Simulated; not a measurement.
The numbers below are computed, except where a source is named.
Cn, configuration [Rn] 5f14 6d7 7s2 7p3 (a chosen configuration; the ground configuration is not known).

Code: a radial shooting solver on a logarithmic mesh with Libxc functionals. Model: scalar-relativistic Kohn-Sham, SCAN, spin-unpolarised, spherical densities, finite nucleus; meta-GGA in the generalised Kohn-Sham scheme; Fermi nuclear charge, rms radius 6.07 fm (estimated from 0.836 A^(1/3) + 0.57 fm).

Energy parts (hartree):
part                        energy
total                  -46914.9579
kinetic                 62087.1066
electron-nucleus      -124987.1899
Hartree                 16667.9430
exchange-correlation     -682.8176

Orbitals (lengths in bohr, moments of r in powers of bohr; <r^-3> diverges for s and p1/2; r(max) is where P^2 peaks):
| orbital | occ. | eigenvalue (hartree) | <r> | <r^4> | r(max) | <r^-3> |
|---|---|---|---|---|---|---|
| 1s | 2 | -7068.483 | 0.009808 | 6.225e-08 | 0.005268 | - |
| 2s | 2 | -1440.860 | 0.04117 | 7.564e-06 | 0.03428 | - |
| 2p | 6 | -1082.530 | 0.04155 | 9.216e-06 | 0.03183 | 116200 |
| 3s | 2 | -386.9814 | 0.1075 | 0.0002694 | 0.09926 | - |
| 3p | 6 | -291.1938 | 0.1172 | 0.0004014 | 0.1078 | 30620 |
| 3d | 10 | -232.8484 | 0.1083 | 0.0003253 | 0.08954 | 2679 |
| 4s | 2 | -111.0130 | 0.2294 | 0.005030 | 0.2203 | - |
| 4p | 6 | -79.98642 | 0.2574 | 0.008179 | 0.2464 | 8894 |
| 4d | 10 | -57.69199 | 0.2661 | 0.009997 | 0.2493 | 734.9 |
| 4f | 14 | -37.03872 | 0.2528 | 0.009121 | 0.2105 | 172.0 |
| 5s | 2 | -28.99549 | 0.4540 | 0.07329 | 0.4394 | - |
| 5p | 6 | -18.72819 | 0.5241 | 0.1328 | 0.5037 | 2519 |
| 5d | 10 | -10.59870 | 0.5907 | 0.2276 | 0.5531 | 185.2 |
| 6s | 2 | -5.43030 | 0.9287 | 1.288 | 0.8741 | - |
| 5f | 14 | -3.17211 | 0.7072 | 0.5620 | 0.6111 | 31.60 |
| 6p | 6 | -2.70327 | 1.159 | 3.246 | 1.058 | 494.4 |
| 6d | 7 | -0.67809 | 1.607 | 14.36 | 1.354 | 22.48 |
| 7s | 2 | -0.61065 | 2.230 | 47.38 | 1.957 | - |
| 7p | 3 | -0.15811 | 3.402 | 289.3 | 2.815 | 45.67 |

The highest occupied level is 7p at -4.302 eV. The density falls to 0.001 e/bohr^3 at r = 5.05 bohr. Summed over all electrons, <r^2> = 99.67 bohr^2, which gives a Langevin (diamagnetic) susceptibility term of -78.9 x 10^-6 cm^3/mol.

The calculation behind this took 0.15 s (wall time) on one thread (processor not recorded).
